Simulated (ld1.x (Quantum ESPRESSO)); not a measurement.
**nitrogen (N): RRKJ pseudisation with LDA (PZ), non-relativistic reference atom.**

The input file (ld1.x (Quantum ESPRESSO) 7.5):

```
&input
   title='N', zed=7., rel=0, dft='PZ', iswitch=3,
   config='[He] 2s1 2p4 3d-2',
   nld=3, rlderiv=2.55, eminld=-3.0, emaxld=5.0, deld=0.02
 /
 &inputp
   pseudotype=2, tm=.false., lloc=-1, rcloc=1.05,
   nlcc=.false.,
   file_pseudopw='N.UPF', file_wfcaegen='ae.wfc', file_wfcncgen='nc.wfc', file_beta='beta', file_chi='chi'
 /
3
2S  1  0   1.00   0.00  1.00  1.00  0.0
2P  2  1   4.00   0.00  2.35  2.35  0.0
3D  3  2  -2.00  -0.20  2.30  2.30  0.0
 &test
   configts(1)='2s1 2p4'
 /
```

Command:

```bash
ld1.x < N.in > N.out
```

Resulting log (shortened: banner, matrices, multipoles, cross overlaps and the repeated all-electron block are left out):

```
Program LD1 v.7.5
     --------------------------- All-electron run ----------------------------

     N

     atomic number is  7.00
     dft =PZ   lsd =0 sic =0 latt =0  beta=0.20 tr2=1.0E-14
     Exchange-correlation= PZ
                           (   1   1   0   0   0   0   0)
     mesh =1085 r(mesh) =  99.89202 a.u. xmin = -7.00 dx = 0.01250
     1 Ry =  13.60569312 eV

     n l     nl                  e(Ry)          e(Ha)          e(eV)
     1 0     1S 1( 2.00)       -28.0754       -14.0377      -381.9857
     2 0     2S 1( 1.00)        -1.3846        -0.6923       -18.8378
     2 1     2P 1( 4.00)        -0.5616        -0.2808        -7.6413

     final scf error:  8.0E-16 reached in  18 iterations

     Etot =    -107.223737 Ry,     -53.611869 Ha,   -1458.853265 eV

     Ekin =     106.637697 Ry,      53.318849 Ha,    1450.879786 eV
     Encl =    -252.991791 Ry,    -126.495896 Ha,   -3442.128676 eV
     Eh   =      51.304629 Ry,      25.652314 Ha,     698.035033 eV
     Exc  =     -12.174272 Ry,      -6.087136 Ha,    -165.639408 eV

     normalization and overlap integrals

     s(1S/1S) =  1.000000  <r> =   0.2313  <r2> =    0.0724  r(max) =   0.1483
     s(2S/2S) =  1.000000  <r> =   1.3267  <r2> =    2.1388  r(max) =   1.0167
     s(2P/2P) =  1.000000  <r> =   1.4705  <r2> =    2.8538  r(max) =   0.9671

     ------------------------ End of All-electron run ------------------------

     --------------------- Generating NC pseudopotential ---------------------

      Generating local potential from pseudized AE potential:
      Matching radius rcloc =   1.0500

      Local pseudo, rcloc= 1.056 Estimated cut-off energy=    21.65 Ry

      Wfc   2S  rcut= 1.004  Estimated cut-off energy=      122.25 Ry
      This function has    0 nodes for 0 < r <    1.004

      Wfc   2P  rcut= 2.349  Estimated cut-off energy=       32.52 Ry
      This function has    0 nodes for 0 < r <    2.349

      Wfc   3D  rcut= 2.291  Estimated cut-off energy=       41.89 Ry
      This function has    0 nodes for 0 < r <    2.291

     ------------------- End of pseudopotential generation -------------------

     Computing logarithmic derivative in   2.54813
     Computing logarithmic derivative in   2.54813
     Computing the partial wave expansion
     R is outside the sphere for l=    0 j= 0.00
     R is outside the sphere for l=    1 j= 0.00
     R is outside the sphere for l=    2 j= 0.00

     ---------------------- Testing the pseudopotential ----------------------

     N

     atomic number is  7.00   valence charge is  5.00
     dft =PZ   lsd =0 sic =0 latt =0  beta=0.20 tr2=1.0E-14
     mesh =1085 r(mesh) =  99.89202 xmin = -7.00 dx = 0.01250

     n l     nl             e AE (Ry)        e PS (Ry)    De AE-PS (Ry)
     1 0     2S   1( 1.00)       -1.38455       -1.38455        0.00000
     2 1     2P   1( 4.00)       -0.56163       -0.56163        0.00000

     eps = 2.0E-17  iter =  1

     Etot =    -107.223737 Ry,     -53.611869 Ha,   -1458.853265 eV
     Etotps =   -17.682610 Ry,      -8.841305 Ha,    -240.584162 eV

     Ekin =      12.070541 Ry,       6.035271 Ha,     164.228080 eV
     Encl =     -39.710568 Ry,     -19.855284 Ha,    -540.289801 eV
     Ehrt =      15.317780 Ry,       7.658890 Ha,     208.409008 eV
     Ecxc =      -4.116728 Ry,      -2.058364 Ha,     -56.010933 eV
     Epseu=      -1.243635 Ry,      -0.621817 Ha,     -16.920516 eV

     ---------------------- End of pseudopotential test ----------------------
```

Generation and configuration tests took about 1.1 s on one core of a shared server CPU.

Transferability test of the new file with ld1.x, input:

```
&input
   title='N', zed=7., rel=0, dft='PZ', iswitch=2,
   config='[He] 2s1 2p4 3d-2'
 /
 &test
   file_pseudo='N.UPF', nconf=10,
   configts(1)='2s1 2p4',
   configts(2)='2s2 2p3',
   configts(3)='2s2 2p2',
   configts(4)='2s2 2p1',
   configts(5)='2s2 2p2.5',
   configts(6)='2s1 2p3',
   configts(7)='2s0 2p5',
   configts(8)='2s2 2p3.3',
   configts(9)='2s1 2p4', lsdts(9)=1,
   configts(10)='2s2 2p3', lsdts(10)=1
 /
```

```bash
ld1.x < N.test.in > N.test.out
```

Pseudopotential blocks of its output, shortened (energy terms left out; the distinct warnings before each block abridged to one line each):

```
     ---------------------- Testing the pseudopotential ----------------------

     n l     nl             e AE (Ry)        e PS (Ry)    De AE-PS (Ry)
     1 0     2S   1( 1.00)       -1.38455       -1.38455       -0.00000
     2 1     2P   1( 4.00)       -0.56163       -0.56163       -0.00000

     eps = 4.0E-15  iter = 10

     Etot =    -107.223737 Ry,     -53.611869 Ha,   -1458.853265 eV
     Etotps =   -17.682609 Ry,      -8.841305 Ha,    -240.584154 eV

     ---------------------- End of pseudopotential test ----------------------

          ---------------------- Testing the pseudopotential ----------------------

     n l     nl             e AE (Ry)        e PS (Ry)    De AE-PS (Ry)
     1 0     2S   1( 2.00)       -1.35224       -1.33840       -0.01384  !
     2 1     2P   1( 3.00)       -0.53262       -0.52203       -0.01060  !

     eps = 2.3E-15  iter = 10

     Etot =    -108.045008 Ry,     -54.022504 Ha,   -1470.027222 eV
     Etotps =   -18.502314 Ry,      -9.251157 Ha,    -251.736809 eV
     dEtot_ae =      -0.821271 Ry
     dEtot_ps =      -0.819705 Ry,   Delta E=      -0.001566 Ry

     ---------------------- End of pseudopotential test ----------------------

          ---------------------- Testing the pseudopotential ----------------------

     n l     nl             e AE (Ry)        e PS (Ry)    De AE-PS (Ry)
     1 0     2S   1( 2.00)       -2.36828       -2.33766       -0.03062  !
     2 1     2P   1( 2.00)       -1.53037       -1.48181       -0.04856  !

     eps = 7.7E-17  iter =  9

     Etot =    -107.035333 Ry,     -53.517666 Ha,   -1456.289892 eV
     Etotps =   -17.518404 Ry,      -8.759202 Ha,    -238.350034 eV
     dEtot_ae =       0.188404 Ry
     dEtot_ps =       0.164205 Ry,   Delta E=       0.024200 Ry

     ---------------------- End of pseudopotential test ----------------------

          Warning: n=2, l=1 expected 0 nodes, found 1
     ---------------------- Testing the pseudopotential ----------------------

     n l     nl             e AE (Ry)        e PS (Ry)    De AE-PS (Ry)
     1 0     2S   1( 2.00)       -3.59105       -3.50753       -0.08352  !
     2 1     2P   1( 1.00)       -2.76494       -2.61551       -0.14943  !

     eps = 1.5E-16  iter = 12

     Etot =    -104.905715 Ry,     -52.452858 Ha,   -1427.314971 eV
     Etotps =   -15.481249 Ry,      -7.740624 Ha,    -210.633118 eV
     dEtot_ae =       2.318022 Ry
     dEtot_ps =       2.201361 Ry,   Delta E=       0.116661 Ry

     ---------------------- End of pseudopotential test ----------------------

          ---------------------- Testing the pseudopotential ----------------------

     n l     nl             e AE (Ry)        e PS (Ry)    De AE-PS (Ry)
     1 0     2S   1( 2.00)       -1.83086       -1.81163       -0.01923  !
     2 1     2P   1( 2.50)       -0.99882       -0.97498       -0.02384  !

     eps = 1.9E-15  iter =  9

     Etot =    -107.665064 Ry,     -53.832532 Ha,   -1464.857817 eV
     Etotps =   -18.130604 Ry,      -9.065302 Ha,    -246.679432 eV
     dEtot_ae =      -0.441326 Ry
     dEtot_ps =      -0.447995 Ry,   Delta E=       0.006668 Ry

     ---------------------- End of pseudopotential test ----------------------

          ---------------------- Testing the pseudopotential ----------------------

     n l     nl             e AE (Ry)        e PS (Ry)    De AE-PS (Ry)
     1 0     2S   1( 1.00)       -2.37620       -2.37835        0.00215
     2 1     2P   1( 3.00)       -1.53545       -1.51838       -0.01707  !

     eps = 1.8E-16  iter =  9

     Etot =    -106.196011 Ry,     -53.098006 Ha,   -1444.870341 eV
     Etotps =   -16.660474 Ry,      -8.330237 Ha,    -226.677297 eV
     dEtot_ae =       1.027726 Ry
     dEtot_ps =       1.022135 Ry,   Delta E=       0.005591 Ry

     ---------------------- End of pseudopotential test ----------------------

          ---------------------- Testing the pseudopotential ----------------------

     n l     nl             e AE (Ry)        e PS (Ry)    De AE-PS (Ry)
     1 0     2S   1( 0.00)       -1.41456       -1.42699        0.01243  !
     2 1     2P   1( 5.00)       -0.58838       -0.59814        0.00976  !

     eps = 9.0E-16  iter =  9

     Etot =    -106.399184 Ry,     -53.199592 Ha,   -1447.634649 eV
     Etotps =   -16.856673 Ry,      -8.428336 Ha,    -229.346716 eV
     dEtot_ae =       0.824553 Ry
     dEtot_ps =       0.825936 Ry,   Delta E=      -0.001383 Ry

     ---------------------- End of pseudopotential test ----------------------

          ---------------------- Testing the pseudopotential ----------------------

     n l     nl             e AE (Ry)        e PS (Ry)    De AE-PS (Ry)
     1 0     2S   1( 2.00)       -1.09880       -1.08676       -0.01205  !
     2 1     2P   1( 3.30)       -0.28901       -0.28282       -0.00619  !

     eps = 4.7E-17  iter = 12

     Etot =    -108.167508 Ry,     -54.083754 Ha,   -1471.693918 eV
     Etotps =   -18.622344 Ry,      -9.311172 Ha,    -253.369894 eV
     dEtot_ae =      -0.943771 Ry
     dEtot_ps =      -0.939735 Ry,   Delta E=      -0.004036 Ry

     ---------------------- End of pseudopotential test ----------------------

          ---------------------- Testing the pseudopotential ----------------------

     n l     nl             e AE (Ry)        e PS (Ry)    De AE-PS (Ry)
     1 0     2S   1( 1.00)       -1.50760       -1.51505        0.00745  !
     2 1     2P   1( 3.00)       -0.67510       -0.67848        0.00338
     1 0     2S   2( 0.00)       -1.15986       -1.14563       -0.01423  !
     2 1     2P   2( 1.00)       -0.36401       -0.35969       -0.00432

     eps = 1.4E-15  iter = 14

     Etot =    -107.458725 Ry,     -53.729363 Ha,   -1462.050440 eV
     Etotps =   -17.925333 Ry,      -8.962666 Ha,    -243.886578 eV
     dEtot_ae =      -0.234988 Ry
     dEtot_ps =      -0.242724 Ry,   Delta E=       0.007736 Ry

     ---------------------- End of pseudopotential test ----------------------

          ---------------------- Testing the pseudopotential ----------------------

     n l     nl             e AE (Ry)        e PS (Ry)    De AE-PS (Ry)
     1 0     2S   1( 1.00)       -1.43730       -1.43107       -0.00623  !
     2 1     2P   1( 3.00)       -0.61368       -0.60624       -0.00744  !
     1 0     2S   2( 1.00)       -1.13021       -1.10957       -0.02063  !
     2 1     2P   2( 0.00)       -0.32817       -0.32103       -0.00714  !

     eps = 4.2E-15  iter = 12

     Etot =    -108.257628 Ry,     -54.128814 Ha,   -1472.920067 eV
     Etotps =   -18.712718 Ry,      -9.356359 Ha,    -254.599504 eV
     dEtot_ae =      -1.033891 Ry
     dEtot_ps =      -1.030109 Ry,   Delta E=      -0.003782 Ry

     ---------------------- End of pseudopotential test ----------------------
```
